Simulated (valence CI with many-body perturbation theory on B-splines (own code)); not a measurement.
**Valence orbitals of Lv CXI**

Level of theory: configuration interaction combined with many-body perturbation theory (CI+MBPT): four valence electrons over a frozen Dirac-Fock core [He], radial functions for each j: 11 s, 11 p, 9 d, 7 f, 5 g, 2 h, 1 i, with the one-electron correlation potential Σ1, the two-electron term Σ2, the three-electron term Σ3, Breit, model QED; selected CI, second order for the rest (own B-spline code, finite nucleus).

The last digits are not significant, and no measured levels were compared; by estimate large intervals hold to a few tenths of a per cent, small ones and those within an open d or f shell to about a per cent. Among the levels kept, up to 300 cm⁻¹ of a level comes from second order outside the variational space, and about a tenth of that is noise between levels of different J, which matters for small intervals. The start configuration was taken from a lighter ion of the sequence.

These are the spectroscopic orbitals of the CI (the correlating ones are not listed), shaped by the core and the other valence electrons. h is the expectation value of the core's Dirac-Fock operator, without the valence repulsion; Σ1 is computed up to l = 3 at one energy for each symmetry, that of its lowest orbital but kept below the first core excitation, so for empty shells it is not the orbital's own correlation shift; Breit and QED include the response of the core.

```
Orbital  h (hartree)  Σ1 (cm⁻¹)  Breit (cm⁻¹)  QED (cm⁻¹)  ⟨r⟩ (bohr)
  2s1/2      -2243.5      -2874        699510     1027646     0.03661
  3s1/2      -928.55       -813        182129      282200     0.09139
  4s1/2      -496.15       -322         68250      110918      0.1735
  5s1/2      -306.57       -158         32950       54057      0.2825
  2p1/2      -2236.8     -13058       1491857      296554     0.02787
  3p1/2      -927.16      -3265        354781       59822     0.08301
  4p1/2      -495.67      -1259        124703       22321      0.1653
  5p1/2      -306.35       -609         59500       10676      0.2746
  2p3/2      -1703.9      -2301        221845      194659     0.04117
  3p3/2      -768.63       -626         69852       51978      0.1029
  4p3/2      -430.51       -254         48899       20992      0.1922
  5p3/2      -273.78       -127         24801       10482      0.3085
  3d3/2      -767.61       -237          8629        5863     0.08560
  4d3/2      -430.08       -111          4897        3870      0.1751
  5d3/2      -273.57      -58.7          2163        2253      0.2917
  3d5/2      -736.08       -144          2218       15696     0.09117
  4d5/2      -416.58      -66.1          1290        7731      0.1820
  5d5/2      -266.64      -35.0           669        4187      0.3001
  4f5/2       -416.5      -14.1          44.3       -1394      0.1555
  5f5/2       -266.6       -8.3          37.4        -620      0.2737
  4f7/2      -410.33      -11.6          13.2        1530      0.1591
  5f7/2      -263.41       -6.8          11.2         869      0.2779
  5g7/2      -263.41                      0.2        -500      0.2420
  5g9/2      -261.56                      0.1         399      0.2447
```

Among the shells of the start configuration 2s2 2p2, Σ1 is largest in size for 2p1/2, where it is 0.0027 % of h.

Lowest root of each symmetry, sizes in configuration state functions:

```csv
J,Parity,Roots,Reference,Variational,Second order,Change by selected CI (cm⁻¹),Change by second order (cm⁻¹)
0,even,9,38,14199,15313,-100744,-1
1,even,16,84,39995,71831,-60553,-15
2,even,17,98,39994,172141,-60961,-88
3,even,6,74,39991,167247,-59067,-18
4,even,2,44,17090,79841,-53517,-4
5,even,1,21,9363,49477,-52924,-3
0,odd,7,30,14060,13490,-50892,-2
1,odd,18,79,40000,84121,-83014,-14
2,odd,17,89,40000,158109,-72662,-82
3,odd,7,67,39999,149018,-43716,-58
4,odd,2,39,16839,66252,-54063,-5
5,odd,1,17,9522,18531,-52890,-3
```

Run time: the calculation behind this took 2.5 min of wall time on one thread of Arm Neoverse V2. The host was shared with other jobs.
